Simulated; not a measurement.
Values are calculated unless marked as measured or tabulated.
Ra I, 88 electrons, occupied as [Rn] 7s2. Level of theory: non-relativistic Kohn-Sham, LDA (Slater exchange, Perdew-Wang correlation), spin-polarised, spherical densities, point nucleus; relativity is left out, which matters for an element this heavy (a radial shooting solver on a logarithmic mesh with Libxc functionals).

Normalised radial functions P(r) = r R(r), r in bohr:

```
   r/bohr * 6s, o 6p, + 7s (the largest magnitude, 0.813, reaches the edge; | marks zero, & curves that meet)
 0.001509                             &*
 0.002095                             o+*
 0.002908                             o+*
 0.004037                             o+ *
 0.005604                             |& *
 0.007718                             |& *
  0.01071                             |+o*
  0.01487                             |+&
  0.02065                             &  o
  0.02866                           *+|   o
  0.03947                        *  + |    o
  0.05479                        *  + |  o
  0.07606                            &+
   0.1056                       o     | +  *
   0.1454                       o     | +    *
   0.2019                             &o
   0.2802                   *      +  |        o
    0.389                       *   + |    o
     0.54                    o        |   +      *
   0.7436                o            |   +         *
    1.032                        *  + |o
    1.433   *                 +       |                   o
    1.989  *                      +   |                          o
    2.762               *             |       +         o
    3.803                         *   |       o       +
    5.279                            *| o             +
    7.329                             &         +
    10.17                             &  +
    14.12                             &+
```

6s: eigenvalue -28.604 eV, 5 radial nodes at r = 0.0218, 0.0809, 0.200, 0.437, 0.962 bohr, <r> = 1.88 bohr, 90 % of the charge inside 2.67 bohr. 6p: eigenvalue -17.267 eV, 4 radial nodes at r = 0.0691, 0.192, 0.442, 1.02 bohr, <r> = 2.14 bohr, 90 % of the charge inside 3.10 bohr. 7s: eigenvalue -3.096 eV, 6 radial nodes at r = 0.0218, 0.0809, 0.200, 0.434, 0.938, 2.24 bohr, <r> = 5.15 bohr, 90 % of the charge inside 7.48 bohr.

Cost: the calculation behind this took 0.42 s of wall time on one thread (processor not recorded).
